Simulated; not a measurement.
Born–Oppenheimer molecular dynamics of C$_{3}$H$_{10}$FNSi (16 atoms, charge 0, multiplicity 1). It starts from a relaxed structure.

The calculation used RKS B3LYP-D4/STO-3G.

```json
{
 "ensemble": "NVT, Langevin thermostat",
 "time step": "0.25 fs",
 "steps asked": "160",
 "set temperature": "1000 K",
 "friction": "0.02 /fs",
 "seed": "216056"
}
```

Frames 0.25 fs apart, positions in Å, forces in eV/Å.

Velocities at 32.5 fs (Å/ps):

```
C 0.49 -0.79 0.87
N -0.21 -0.30 -6.83
C -7.35 -6.35 -6.52
C 0.46 -6.32 3.86
F -0.96 1.03 13.04
Si -3.46 -4.39 2.37
H -8.49 -7.75 7.45
H -3.99 -29.11 -30.28
H -6.08 -13.19 28.22
H 7.64 17.08 -21.47
H 4.31 -20.69 -61.62
H 35.24 7.35 35.23
H -14.48 7.39 -29.26
H 6.55 18.34 -23.43
H -14.84 -42.02 -55.25
H 24.35 -12.80 -9.87
```

```xyz
16
Properties=species:S:1:pos:R:3:forces:R:3 time_fs=32.5 energy_less_start_eV=0.990 T=650
C 0.838 0.700 1.652 2.94 0.72 -0.17
N 0.939 0.530 0.131 -5.14 1.27 2.23
C -0.096 -0.538 -0.236 -0.83 0.93 -0.76
C 0.494 -1.311 -1.450 -0.59 0.45 -2.20
F -0.230 -1.546 0.702 -0.19 -0.76 1.86
Si -1.825 0.524 -0.402 0.67 -2.45 1.17
H 1.567 1.557 1.899 -1.06 -1.27 0.03
H 1.179 -0.241 2.205 -0.59 1.07 -0.35
H -0.174 1.008 1.973 0.02 -0.24 -0.25
H 1.849 0.285 -0.155 3.65 -1.44 -0.54
H -0.172 -2.037 -1.978 0.22 0.01 1.11
H 1.463 -1.748 -1.187 -0.08 -0.49 0.30
H 0.709 -0.605 -2.239 0.37 0.85 -0.64
H -2.783 -0.340 -1.010 -0.26 -0.17 -0.66
H -1.525 1.635 -1.190 0.02 1.27 -0.68
H -2.506 0.804 0.876 0.85 0.24 -0.44
16
Properties=species:S:1:pos:R:3:forces:R:3 time_fs=32.8 energy_less_start_eV=0.990 T=638
C 0.838 0.700 1.652 2.80 0.56 -0.19
N 0.939 0.530 0.130 -5.09 1.25 2.21
C -0.098 -0.539 -0.238 -0.81 0.92 -0.67
C 0.494 -1.312 -1.449 -0.41 0.37 -2.55
F -0.230 -1.546 0.705 -0.19 -0.71 1.79
Si -1.825 0.523 -0.401 0.79 -2.42 0.99
H 1.564 1.555 1.901 -0.99 -1.22 0.04
H 1.178 -0.248 2.197 -0.58 1.15 -0.33
H -0.176 1.004 1.979 0.12 -0.26 -0.32
H 1.851 0.289 -0.161 3.50 -1.40 -0.49
H -0.170 -2.042 -1.993 0.39 0.15 1.33
H 1.472 -1.747 -1.178 -0.38 -0.37 0.16
H 0.705 -0.603 -2.247 0.36 0.65 -0.35
H -2.781 -0.335 -1.016 -0.31 -0.23 -0.64
H -1.529 1.625 -1.204 0.03 1.26 -0.63
H -2.499 0.801 0.873 0.77 0.29 -0.33
16
Properties=species:S:1:pos:R:3:forces:R:3 time_fs=33.0 energy_less_start_eV=0.991 T=658
C 0.838 0.700 1.653 2.62 0.38 -0.22
N 0.938 0.530 0.128 -4.92 1.22 2.16
C -0.100 -0.540 -0.239 -0.78 0.88 -0.59
C 0.494 -1.314 -1.448 -0.20 0.33 -2.88
F -0.230 -1.546 0.708 -0.18 -0.65 1.70
Si -1.826 0.522 -0.401 0.93 -2.37 0.78
H 1.559 1.553 1.903 -0.89 -1.15 0.06
H 1.176 -0.255 2.190 -0.57 1.23 -0.32
H -0.179 1.000 1.986 0.22 -0.28 -0.38
H 1.854 0.292 -0.169 3.25 -1.33 -0.41
H -0.168 -2.046 -2.007 0.51 0.27 1.51
H 1.481 -1.746 -1.169 -0.69 -0.24 0.01
H 0.702 -0.599 -2.256 0.35 0.43 -0.05
H -2.779 -0.330 -1.022 -0.37 -0.29 -0.63
H -1.534 1.617 -1.218 0.03 1.24 -0.56
H -2.491 0.798 0.871 0.68 0.33 -0.19
16
Properties=species:S:1:pos:R:3:forces:R:3 time_fs=33.2 energy_less_start_eV=0.993 T=649
C 0.839 0.699 1.653 2.41 0.19 -0.27
N 0.937 0.531 0.126 -4.64 1.17 2.06
C -0.103 -0.541 -0.240 -0.74 0.82 -0.51
C 0.494 -1.315 -1.448 0.04 0.33 -3.16
F -0.230 -1.547 0.712 -0.18 -0.58 1.61
Si -1.827 0.521 -0.400 1.08 -2.34 0.54
H 1.552 1.551 1.905 -0.76 -1.05 0.09
H 1.174 -0.262 2.183 -0.54 1.28 -0.28
H -0.180 0.995 1.992 0.29 -0.29 -0.44
H 1.858 0.295 -0.177 2.90 -1.24 -0.29
H -0.165 -2.050 -2.019 0.60 0.35 1.67
H 1.490 -1.746 -1.160 -0.99 -0.11 -0.12
H 0.700 -0.596 -2.264 0.33 0.22 0.25
H -2.777 -0.326 -1.027 -0.43 -0.36 -0.62
H -1.538 1.609 -1.230 0.04 1.22 -0.50
H -2.483 0.795 0.867 0.57 0.38 -0.03
16
Properties=species:S:1:pos:R:3:forces:R:3 time_fs=33.5 energy_less_start_eV=0.996 T=672
C 0.839 0.699 1.654 2.18 -0.01 -0.34
N 0.935 0.531 0.125 -4.27 1.11 1.92
C -0.106 -0.542 -0.241 -0.69 0.77 -0.44
C 0.493 -1.317 -1.448 0.29 0.36 -3.40
F -0.230 -1.547 0.715 -0.17 -0.52 1.53
Si -1.828 0.520 -0.400 1.24 -2.29 0.27
H 1.545 1.548 1.907 -0.59 -0.91 0.13
H 1.171 -0.267 2.174 -0.50 1.30 -0.23
H -0.182 0.990 1.997 0.34 -0.30 -0.49
H 1.863 0.297 -0.186 2.46 -1.13 -0.13
H -0.161 -2.053 -2.031 0.65 0.41 1.79
H 1.499 -1.746 -1.152 -1.26 0.00 -0.25
H 0.698 -0.592 -2.272 0.31 0.03 0.52
H -2.775 -0.322 -1.032 -0.48 -0.42 -0.60
H -1.541 1.600 -1.244 0.04 1.18 -0.43
H -2.474 0.792 0.862 0.45 0.43 0.16
16
Properties=species:S:1:pos:R:3:forces:R:3 time_fs=33.8 energy_less_start_eV=1.003 T=704
C 0.840 0.699 1.654 1.89 -0.24 -0.45
N 0.934 0.531 0.123 -3.79 1.03 1.73
C -0.108 -0.543 -0.241 -0.65 0.70 -0.38
C 0.493 -1.318 -1.448 0.54 0.42 -3.59
F -0.230 -1.548 0.718 -0.17 -0.46 1.45
Si -1.829 0.518 -0.399 1.39 -2.25 -0.05
H 1.536 1.545 1.908 -0.39 -0.74 0.19
H 1.168 -0.272 2.165 -0.44 1.29 -0.16
H -0.183 0.983 2.002 0.38 -0.29 -0.54
H 1.870 0.298 -0.195 1.93 -1.00 0.06
H -0.155 -2.057 -2.041 0.68 0.45 1.88
H 1.508 -1.746 -1.145 -1.51 0.10 -0.37
H 0.697 -0.587 -2.280 0.29 -0.17 0.78
H -2.774 -0.319 -1.039 -0.52 -0.46 -0.58
H -1.545 1.592 -1.257 0.04 1.14 -0.35
H -2.465 0.790 0.857 0.33 0.49 0.37
16
Properties=species:S:1:pos:R:3:forces:R:3 time_fs=34.0 energy_less_start_eV=1.019 T=702
C 0.840 0.699 1.655 1.59 -0.46 -0.59
N 0.932 0.531 0.122 -3.27 0.96 1.51
C -0.111 -0.544 -0.242 -0.59 0.62 -0.33
C 0.494 -1.320 -1.448 0.76 0.49 -3.74
F -0.230 -1.548 0.721 -0.17 -0.41 1.38
Si -1.830 0.517 -0.399 1.55 -2.21 -0.40
H 1.528 1.540 1.908 -0.18 -0.54 0.26
H 1.163 -0.276 2.155 -0.36 1.23 -0.06
H -0.184 0.976 2.006 0.41 -0.27 -0.57
H 1.877 0.297 -0.204 1.36 -0.87 0.27
H -0.150 -2.060 -2.050 0.69 0.47 1.95
H 1.515 -1.747 -1.137 -1.74 0.21 -0.48
H 0.695 -0.582 -2.287 0.27 -0.36 1.02
H -2.773 -0.315 -1.046 -0.56 -0.51 -0.54
H -1.548 1.584 -1.272 0.04 1.09 -0.26
H -2.456 0.788 0.851 0.19 0.55 0.59
16
Properties=species:S:1:pos:R:3:forces:R:3 time_fs=34.2 energy_less_start_eV=1.044 T=719
C 0.841 0.698 1.655 1.28 -0.68 -0.75
N 0.930 0.532 0.120 -2.73 0.88 1.27
C -0.114 -0.545 -0.243 -0.54 0.53 -0.29
C 0.494 -1.321 -1.449 0.95 0.56 -3.84
F -0.230 -1.548 0.725 -0.17 -0.35 1.29
Si -1.831 0.515 -0.398 1.70 -2.19 -0.78
H 1.521 1.534 1.909 0.04 -0.30 0.34
H 1.157 -0.278 2.144 -0.27 1.14 0.05
H -0.184 0.969 2.010 0.42 -0.24 -0.61
H 1.886 0.297 -0.213 0.78 -0.73 0.49
H -0.144 -2.063 -2.057 0.69 0.50 2.00
H 1.522 -1.749 -1.130 -1.93 0.31 -0.58
H 0.695 -0.577 -2.293 0.26 -0.53 1.22
H -2.773 -0.310 -1.053 -0.58 -0.54 -0.50
H -1.552 1.576 -1.286 0.04 1.04 -0.16
H -2.446 0.784 0.845 0.05 0.62 0.83
16
Properties=species:S:1:pos:R:3:forces:R:3 time_fs=34.5 energy_less_start_eV=1.079 T=689
C 0.842 0.698 1.655 0.97 -0.92 -0.92
N 0.928 0.532 0.119 -2.21 0.81 1.02
C -0.116 -0.546 -0.243 -0.48 0.44 -0.24
C 0.495 -1.323 -1.450 1.10 0.64 -3.89
F -0.230 -1.549 0.728 -0.17 -0.29 1.20
Si -1.833 0.514 -0.398 1.86 -2.14 -1.20
H 1.514 1.528 1.910 0.28 -0.05 0.42
H 1.151 -0.279 2.133 -0.17 1.02 0.17
H -0.184 0.961 2.014 0.41 -0.20 -0.63
H 1.895 0.296 -0.223 0.22 -0.60 0.71
H -0.138 -2.067 -2.063 0.68 0.51 2.03
H 1.527 -1.751 -1.123 -2.08 0.39 -0.68
H 0.695 -0.573 -2.299 0.25 -0.68 1.39
H -2.774 -0.306 -1.061 -0.59 -0.57 -0.45
H -1.555 1.569 -1.300 0.03 0.96 -0.04
H -2.436 0.781 0.840 -0.09 0.69 1.09
16
Properties=species:S:1:pos:R:3:forces:R:3 time_fs=34.8 energy_less_start_eV=1.126 T=714
C 0.842 0.698 1.655 0.68 -1.13 -1.10
N 0.926 0.533 0.118 -1.75 0.75 0.79
C -0.119 -0.546 -0.244 -0.42 0.35 -0.18
C 0.496 -1.324 -1.451 1.23 0.71 -3.91
F -0.229 -1.550 0.732 -0.17 -0.22 1.10
Si -1.834 0.512 -0.397 2.05 -2.07 -1.66
H 1.507 1.522 1.912 0.51 0.19 0.50
H 1.145 -0.281 2.120 -0.06 0.88 0.30
H -0.183 0.953 2.017 0.37 -0.15 -0.64
H 1.904 0.295 -0.232 -0.28 -0.48 0.90
H -0.132 -2.070 -2.068 0.65 0.51 2.04
H 1.532 -1.753 -1.117 -2.19 0.45 -0.75
H 0.696 -0.569 -2.305 0.23 -0.81 1.54
H -2.773 -0.303 -1.067 -0.61 -0.60 -0.42
H -1.557 1.563 -1.315 0.01 0.85 0.10
H -2.426 0.778 0.834 -0.25 0.76 1.37
16
Properties=species:S:1:pos:R:3:forces:R:3 time_fs=35.0 energy_less_start_eV=1.181 T=689
C 0.843 0.698 1.655 0.45 -1.30 -1.30
N 0.924 0.534 0.117 -1.34 0.71 0.57
C -0.121 -0.547 -0.245 -0.37 0.26 -0.12
C 0.497 -1.326 -1.452 1.35 0.80 -3.93
F -0.229 -1.550 0.735 -0.16 -0.15 0.99
Si -1.835 0.510 -0.397 2.22 -2.01 -2.10
H 1.501 1.518 1.914 0.72 0.40 0.57
H 1.137 -0.283 2.108 0.05 0.73 0.43
H -0.181 0.945 2.018 0.28 -0.09 -0.63
H 1.912 0.294 -0.242 -0.72 -0.38 1.09
H -0.125 -2.073 -2.072 0.61 0.51 2.04
H 1.535 -1.755 -1.113 -2.26 0.50 -0.80
H 0.699 -0.565 -2.311 0.20 -0.94 1.69
H -2.773 -0.300 -1.074 -0.63 -0.63 -0.37
H -1.559 1.557 -1.329 -0.01 0.75 0.24
H -2.417 0.775 0.829 -0.39 0.83 1.64
16
Properties=species:S:1:pos:R:3:forces:R:3 time_fs=35.2 energy_less_start_eV=1.241 T=644
C 0.844 0.697 1.655 0.27 -1.45 -1.49
N 0.922 0.535 0.115 -0.95 0.66 0.36
C -0.123 -0.548 -0.246 -0.31 0.17 -0.07
C 0.498 -1.327 -1.454 1.42 0.91 -3.94
F -0.229 -1.551 0.739 -0.16 -0.07 0.89
Si -1.837 0.509 -0.397 2.34 -1.98 -2.52
H 1.495 1.513 1.917 0.90 0.58 0.63
H 1.130 -0.284 2.096 0.17 0.57 0.56
H -0.178 0.936 2.019 0.16 -0.02 -0.61
H 1.920 0.294 -0.252 -1.14 -0.28 1.26
H -0.118 -2.076 -2.074 0.57 0.51 2.02
H 1.536 -1.758 -1.109 -2.29 0.54 -0.83
H 0.703 -0.562 -2.316 0.17 -1.07 1.83
H -2.774 -0.298 -1.081 -0.63 -0.63 -0.32
H -1.563 1.552 -1.341 -0.01 0.67 0.36
H -2.407 0.772 0.826 -0.52 0.89 1.88
```

Of the whole run (40 fs, mean temperature of the second half 634 K): The mean temperature of the second half is 37 % below the set value. A run of 0.04 ps of so small a system gives no equilibrium averages. Limits of this set-up: minimal basis.

Run time: 6.6 min on 1 thread of Arm Neoverse V2 (shared host), peak memory 0.1 GiB.
